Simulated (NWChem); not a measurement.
|  | SMILES | formula | geometry optimised at |
|---|---|---|---|
| A | [NH2][Pb][SH] | PbNH3S, singlet | PBE-D3(BJ)/def2-SVP |
| B | C[O][PbH] | CH4OPb, singlet | PBE0/def2-SVP |
| C | [NH2][Pb][Cl] | PbNH2Cl, singlet | PBE0/def2-SVP |
| D | C#CC(=C)[SiH3] | C4H6Si | B3LYP/6-31G* (spherical d) |

### Question
Rank by dipole moment, lowest first, as NWChem gives it at BLYP/def2-SVP; def2 core potentials past Kr. Flexible species stand in one conformer each, which need not be the lowest.

### Answer
D (0.43 D), B (1.29 D), A (2.47 D), C (3.56 D)
